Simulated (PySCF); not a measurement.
The vertical singlet excitations below were computed for one of the candidates. The calculation used TDDFT PBE0/def2-SVPD, vertical, gas phase, core orbitals frozen in the response in PySCF. Geometries: GFN2-xTB, one conformer each.

```
state  λ (nm)       f
   S1   435.3  0.0000
   S2   217.6  0.0035
   S3   203.4  0.0024
   S4   189.6  0.0006
   S5   174.4  0.0002
   S6   167.1   0.093
   S7   161.8  0.0001
   S8   154.3   0.015
```

Question: Which structure fits?
A. chloroketene (`O=C=CCl`)
B. Me2SiCl2 (`C[Si](C)(Cl)Cl`)
C. acryloyl chloride (`C=CC(=O)Cl`)

Answer: A. Its S1, at 2.85 eV, is the lowest among the candidates; the nearest of the others has S1 at 4.34 eV. S1 is HOMO→LUMO (99%). Löwdin shares by element: HOMO carbon 52%, chlorine 27%, oxygen 18%; LUMO carbon 49%, oxygen 28%, chlorine 19%. At the same level the other candidates give, for their lowest levels:
- `C=CC(=O)Cl`: 285 nm (f 0.000); 226 nm (f 0.001); 209 nm (f 0.077); 204 nm (f 0.298); 170 nm (f 0.000); T1 3.60 eV; HOMO -8.69, LUMO -2.49 eV
- `C[Si](C)(Cl)Cl`: 159 nm (f 0.092); 154 nm (f 0.035); 151 nm (f 0.000); 150 nm (f 0.056); 145 nm (f 0.000); T1 7.47 eV; HOMO -8.63, LUMO 0.28 eV
Triplets come from the Tamm–Dancoff approximation.

Timing: 3 timed runs behind this (TDDFT PBE0/def2-SVPD; inputs of 5 to 11 atoms) took 4.2 to 21 s of wall time each, on one thread of Intel Xeon Platinum 8488C (where recorded). Some hosts were shared with other jobs, which can slow a run.
